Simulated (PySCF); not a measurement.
## Steps of a relaxation of [Yb(CH3)3]−

[Yb(CH3)3]− (singlet in the valence; each metal's 4f electrons, 14 of them, lie in its core potential, out of spins and levels; a saddle point, relaxed within its symmetry). PySCF 2.14.0, RKS PBE0, Yb lcecp-0-SVP with ECP60, C def2-SVP, H def2-SVP; non-relativistic Hamiltonian with scalar-relativistic core potentials where named; density fitting; no spin-orbit coupling. Origin of the start: template. Columns: position (Å) and force (eV/Å). Energies are counted from the last step; some of the 8 steps are shown. Forces carry noise of the integration grid, about 0.01 to 0.03 eV/Å.

Run from Python with OMP_NUM_THREADS=2. Where DIIS fails, smearing, a level shift and second-order steps follow.
It took 39 s on 2 threads of Intel(R) Xeon(R) 6975P-C (Granite Rapids), with other jobs on the host, from the converged density of the start.

```xyz
13
step 0  E = 0.231 eV
Yb    0.0000    0.0000    0.0000     0.00    0.00    0.00
C     2.5436    0.0000    0.0000    -0.74   -0.06    0.00
H     2.9069    0.5138   -0.8900     0.45    0.27   -0.41
H     2.9069    0.5138    0.8900     0.45    0.27    0.41
H     2.9069   -1.0277    0.0000     0.43   -0.49    0.00
C    -1.2718    2.2028    0.0000     0.42   -0.61    0.00
H    -1.8984    2.2605   -0.8900    -0.46    0.25   -0.41
H    -1.8984    2.2605    0.8900    -0.46    0.25    0.41
H    -0.5635    3.0313    0.0000     0.21    0.62    0.00
C    -1.2718   -2.2028    0.0000     0.32    0.67    0.00
H    -1.0085   -2.7744   -0.8900     0.01   -0.53   -0.41
H    -1.0085   -2.7744    0.8900     0.01   -0.53    0.41
H    -2.3435   -2.0036    0.0000    -0.64   -0.13    0.00
```

```xyz
13
step 2  E = 0.036 eV
Yb    0.0000    0.0000    0.0000     0.00    0.00    0.00
C     2.5709   -0.0040    0.0000     0.28    0.02    0.00
H     3.0066    0.5175   -0.8870     0.01   -0.10    0.14
H     3.0066    0.5175    0.8870     0.01   -0.10   -0.14
H     3.0072   -1.0318    0.0000     0.03    0.18    0.00
C    -1.2820    2.2285    0.0000    -0.16    0.23    0.00
H    -1.9515    2.3450   -0.8870     0.08    0.06    0.14
H    -1.9515    2.3450    0.8870     0.08    0.06   -0.14
H    -0.6100    3.1202    0.0000    -0.17   -0.07    0.00
C    -1.2889   -2.2245    0.0000    -0.12   -0.25    0.00
H    -1.0551   -2.8626   -0.8870    -0.09    0.04    0.14
H    -1.0551   -2.8626    0.8870    -0.09    0.04   -0.14
H    -2.3971   -2.0884    0.0000     0.14   -0.11    0.00
```

```xyz
13
step 5  E = 0.000 eV
Yb    0.0000    0.0000    0.0000     0.00    0.00    0.00
C     2.6219   -0.0041    0.0000     0.03    0.00    0.00
H     3.0720    0.5098   -0.8780     0.00    0.01   -0.02
H     3.0720    0.5098    0.8780     0.00    0.01    0.02
H     3.0779   -1.0181    0.0000     0.00   -0.03    0.00
C    -1.3074    2.2727    0.0000    -0.01    0.03    0.00
H    -1.9775    2.4055   -0.8780    -0.01   -0.01   -0.02
H    -1.9775    2.4055    0.8780    -0.01   -0.01    0.02
H    -0.6572    3.1745    0.0000     0.02    0.01    0.00
C    -1.3145   -2.2686    0.0000    -0.02   -0.02    0.00
H    -1.0945   -2.9153   -0.8780     0.01    0.00   -0.02
H    -1.0945   -2.9153    0.8780     0.01    0.00    0.02
H    -2.4206   -2.1565    0.0000    -0.02    0.01    0.00
```

Q: Where does the relaxation end?

A: It converges at step 7 in C3h:
```xyz
13
step 7  E = 0
Yb    0.0000    0.0000    0.0000
C     2.6268   -0.0046    0.0000
H     3.0732    0.5108   -0.8795
H     3.0732    0.5108    0.8795
H     3.0805   -1.0201    0.0000
C    -1.3094    2.2772    0.0000
H    -1.9790    2.4061   -0.8795
H    -1.9790    2.4061    0.8795
H    -0.6568    3.1778    0.0000
C    -1.3174   -2.2726    0.0000
H    -1.0942   -2.9169   -0.8795
H    -1.0942   -2.9169    0.8795
H    -2.4236   -2.1577    0.0000
```

Q: How did the contacts change?

A: 
| contact | start (Å) | end (Å) |
| --- | --- | --- |
| Yb1–C2 (CH3) | 2.544 | 2.627 |
| Yb1–C6 (CH3) | 2.544 | 2.627 |
| Yb1–C10 (CH3) | 2.544 | 2.627 |


An lcecp potential fixes the number of 4f electrons, so in runs with it no electron can move into or out of that shell.
